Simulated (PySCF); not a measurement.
Compound: C₄H₅ClSi₂ (charge +1 and doublet state).
Structure used (GFN2-xTB), in Å, numbered top down from 1:
```
atom  x, y, z in Å
C1     3.4550    0.4624   -0.7117
C2     2.6179    0.0101    0.0320
Si3    1.3750   -0.6961    1.1932
Cl4    1.3696    0.1270    3.0082
C5    -0.2873   -0.3708    0.3414
C6    -1.3445   -0.1428   -0.1844
Si7   -2.9635    0.4191   -0.9940
H8     4.1910    0.8503   -1.3602
H9     1.3490   -2.1661    1.1800
H10   -3.0883    1.8707   -1.0924
H11   -3.8982   -0.1516   -0.0146
H12   -2.7745   -0.2128   -2.3063
```

The hyperfine couplings belong to this conformer and change with its torsions.

Identity: `[CH+]=[C][Si@@H](Cl)C#C[SiH3]` [radical] (charge +1).

Computed with UKS B3LYP, pcH-1 on C Cl H Si, non-relativistic, mean-field spin-orbit, GIAO (PySCF 2.14.0). Geometry: GFN2-xTB; no solvent, vibrations or thermal averaging. A GFN2-xTB geometry isn't a minimum of the functional, and hyperfine couplings can be far from their values at a DFT geometry, by a factor of two or more for some ions and for spin on atoms past the first row. No stability test was run, so a lower SCF solution isn't excluded.

**Question.** Match the computed a_iso(29Si) values +36.2, +28.6 MHz with the sites Si3; Si7.

**Answer.** 
```json
{"site": "Si3", "a_iso (MHz)": "+36.2", "ρ(0) (bohr⁻³)": "-0.0408", "position": "1 bond from C5", "distance from C5 (Å)": "1.90", "spin population": "-0.02", "largest |T| (MHz)": "3.9"}
{"site": "Si7", "a_iso (MHz)": "+28.6", "ρ(0) (bohr⁻³)": "-0.0323", "position": "1 bond from C6", "distance from C5 (Å)": "3.09", "spin population": "-0.02", "largest |T| (MHz)": "7.8"}
```

**Question.** Match the computed a_iso(1H) values +191.4, +64.9, -8.3 MHz (means over equivalent nuclei) with the sites H8; H9; H10/H11/H12.

**Answer.** 
```
       site  a_iso (MHz)  ρ(0) (bohr⁻³)                                         position  distance from C5 (Å)  bound to  spin population there  largest |T| (MHz)
         H8         -8.3        -0.0019  4 bonds from C5, on C1 of spin population +0.10                  4.94        C1                  +0.10                6.4
         H9       +191.4        +0.0428                                  2 bonds from C5                  2.57       Si3                  -0.02                3.7
H10/H11/H12        +64.9        +0.0145                                  2 bonds from C6                  3.71       Si7                  -0.02                2.8
```

ρ(0) is the spin density at the nucleus and T the dipolar tensor; a_iso includes a spin–orbit part; entries for several nuclei are means. The Mulliken spin populations are largest on C5 (+0.34), C6 (+0.31), C1 (+0.10) and C2 (+0.10). Main spin sites, with 60 % or more of the largest population: C5, C6; positions count bonds from the nearest.

β density exceeds α density at some nuclei, such as Si3 (-0.0408), Si7 (-0.0323) and H8 (-0.0019), spin density in bohr⁻³. In a single determinant that takes different orbitals for the two spins, that is spin polarisation.

Means are taken over nuclei equivalent by connectivity, which assumes that they swap fast. The three 1H nuclei of mean +64.9 MHz run from 35.5 to 104.4 MHz in the frozen geometry.

C2, the radical centre as drawn in `[CH+]=[C][Si@@H](Cl)C#C[SiH3]`, holds a spin population of +0.10 out of 1.

Time and hardware: the PySCF run behind this (12 atoms in its input) took 1.7 min of wall time on one thread of Arm Neoverse V1, with a peak memory of 0.95 GiB. The host was shared, so the time is rough.
